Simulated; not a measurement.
Task: Charge is removed step by step from the 1s level of the thulium ion Tm66+, starting from [He] 2s1. Calculated with a radial shooting solver on a logarithmic mesh with Libxc functionals: scalar-relativistic Kohn-Sham, PBE, spin-unpolarised, spherical densities, finite nucleus; Fermi nuclear charge, rms radius 5.2256 fm; without spin polarisation the odd electron is poorly described. At the starting occupation the eigenvalue is -67293 eV. Estimate the energy to remove one whole electron from this level, the eigenvalue at the end, and how far E(n) bends from a straight line.

Result: Delta-SCF 67864 eV; final eigenvalue -68446 eV; the deviation from the straight line is -144.378 eV at 0.5 electron removed, the largest on the grid computed. Slater's transition state (half an electron removed) gives 67875 eV. Integrating minus the eigenvalue over the occupation (Janak's theorem) gives 67873 eV. In this scalar-relativistic scheme the density is built from large components alone, so the theorem holds only approximately. The mean slope of the eigenvalue, de/dn, is 1150 eV per electron.

Run times: 11 timed runs behind this needed 0.03 s of wall time each, on one thread (processor not recorded).
